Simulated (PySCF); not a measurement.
Method: delta-SCF UKS SCAN, pcX-2 on the ionised atom, pcseg-1 elsewhere, spin-free X2C in PySCF 2.14.0. Geometries: PBE0-D3(BJ)/def2-SVP; isolated species, one conformer each. Values against the vacuum level.

Task: Rank by computed C 1s binding energy, lowest first.
A. C3 in `[CH3:1][O:2][CH2:3][F:4]`
B. C2 in `[CH3:1][CH2:2][As:3]([SiH3:4])[SiH3:5]`
C. C3 in `[CH3:1][CH2:2][C@H:3]([CH3:4])[Cl:5]`
D. C2 in `[NH2:1][CH2:2][c:3]1[cH:4][cH:5][cH:6][cH:7][cH:8]1`
E. C5 in `[CH2:1]=[CH:2][P:3]1(=[S:4])[CH2:5][CH2:6][S:7][CH2:8][CH2:9]1`

Result: B (290.43 eV), E (290.78 eV), D (291.39 eV), C (292.18 eV), A (294.73 eV).

The highest is bonded to F, O and 2 H, the lowest to C, 2 H and As; the range is 4.30 eV.

Timing: 5 timed runs behind this (inputs of 9 to 20 atoms) needed 19 s to 5.9 min of wall time each (median 56 s), on one thread of Arm Neoverse V1 (where recorded). Some hosts were shared, so the times are rough.
